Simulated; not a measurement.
Values are calculated unless marked as measured or tabulated.
Effect of the nuclear size on the berkelium ion Bk2+, [Rn] 5f9. Code: a radial shooting solver on a logarithmic mesh with Libxc functionals. Model: Dirac Kohn-Sham, PBE, spin-unpolarised, spherical densities, finite nucleus; open shells are shared between the two j in proportion to 2j + 1; Fermi nuclear charge, rms radius 5.82 fm. The rms radius is varied about that value; shifts are against it.

rms radius (fm)  total energy shift (eV)  density at nucleus (e/bohr^3)  1s1/2 shift (meV)  2s1/2 shift (meV)  5p1/2 shift (meV)  6s1/2 shift (meV)  6p1/2 shift (meV)  5f7/2 shift (meV)  7s1/2 (empty) shift (meV)
5.1291                              -131                      1.025e+07             -49900              -8890              -12.5              -31.0              -2.12               1.88                      -4.32
5.3792                             -84.0                      9.938e+06             -32000              -5700              -8.01              -19.9              -1.36               1.21                      -2.77
5.8153                                 0                      9.453e+06              0.000              0.000              0.000              0.000              0.000              0.000                      0.000
6.0886                              53.8                      9.178e+06              20500               3650               5.15               12.7              0.873             -0.773                       1.77
6.4899                               134                      8.808e+06              51200               9110               12.9               31.8               2.18              -1.93                       4.43

Slopes of the eigenvalues against <r^2> in GHz/fm^2, as finite differences over the two radii next to the reference (eigenvalue slopes, not the field-shift constants of lines): 1s1/2 1560000, 2s1/2 278000, 5p1/2 391, 6s1/2 969, 6p1/2 66.3, 5f7/2 -58.8, 7s1/2 (empty) 135.

Run times: 5 timed runs behind this needed 0.22 s of wall time each, on one thread (processor not recorded).
